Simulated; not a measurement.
Ln(OMe)3: r2SCAN-D4/def2-TZVP single points on relaxed structures, gas phase. Core potentials for Ce, Gd, Pr, no spin–orbit coupling. HOMO and LUMO are taken over both spins. With an open 4f shell the SCF may have ended above the lowest state. The structures are stationary points that may keep the symmetry of their start.

| species | atoms | state | geometry | HOMO (eV) | LUMO (eV) | gap (eV) | point group (within 0.1 Å) |
| --- | --- | --- | --- | --- | --- | --- | --- |
| Pr(OMe)3 (C3H9O3Pr) | 16 | triplet | r2SCAN-D4/def2-SVP | -3.85 | -2.49 | 1.36 | – |
| Gd(OMe)3 (C3H9GdO3) | 16 | octet | r2SCAN-D4/def2-SVP | -5.61 | -1.84 | 3.77 | – |

Task: Estimate the rows for Ce(OMe)3 (C3H9CeO3) (doublet, PBE-D4/def2-SVP geometry).

Result: 
| species | atoms | state | geometry | HOMO (eV) | LUMO (eV) | gap (eV) | point group (within 0.1 Å) |
| --- | --- | --- | --- | --- | --- | --- | --- |
| Ce(OMe)3 (C3H9CeO3) | 16 | doublet | PBE-D4/def2-SVP | -2.56 | -1.50 | 1.06 | – |

The gap (eV) runs from 1.06 (Ce(OMe)3) to 3.77 (Gd(OMe)3).

Timing: 9 of the runs behind this (inputs of 16 atoms) took 22 s to 12 min of wall time each (median 2.2 min), on 4 threads of various Arm Neoverse and Intel Xeon processors. The hosts were shared, so the times are rough. The program was a development build.
